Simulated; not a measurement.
Al4+, 9 electrons, occupied as [He] 2s1.5 2p5 3d0.5 (fractional occupations, a model configuration).

All-electron calculation, non-relativistic Kohn-Sham, exchange-only B88, spin-polarised, spherical densities, point nucleus; open shells are filled with parallel spins first. Program: a radial shooting solver on a logarithmic mesh with Libxc functionals.

Energy parts (eV):
total: -6338.470
kinetic: 6338.470
electron-nucleus: -14471.136
Hartree: 2227.266
exchange: -433.071

Orbitals (lengths in bohr, moments of r in powers of bohr; <r^-3> diverges for s and p1/2; r(max) is where P^2 peaks):
orbital  occ.  eigenvalue (eV)   r(max)  <r^-3>    <r^2>
1s up       1        -1602.597  0.07865       -  0.01952
1s down     1        -1600.164  0.07864       -  0.01949
2s up       1        -186.3641   0.4849       -   0.4223
2s down   0.5        -180.9894   0.4868       -   0.4284
2p up       3        -149.9390   0.4101   40.93   0.3809
2p down     2        -144.4315   0.4118   40.49   0.3886
3d up     0.5         -32.6074    1.710  0.4389    4.739

The highest occupied level is 3d up at -32.607 eV. Summed over all electrons, <r^2> = 4.965 bohr^2, which gives a Langevin (diamagnetic) susceptibility term of -3.93 x 10^-6 cm^3/mol. The density falls to 0.001 e/bohr^3 at r = 2.91 bohr. The spin density at the nucleus is 24.41 e/bohr^3 (1s -0.52, 2s 24.93), a Fermi contact field of 1.28e+03 T. Spin moment in Bohr magnetons: 2. Virial ratio -V/T = 2.00000. The electron density at the nucleus is 1388 e/bohr^3.

Cost: the calculation behind this took 0.06 s on one thread (processor not recorded).
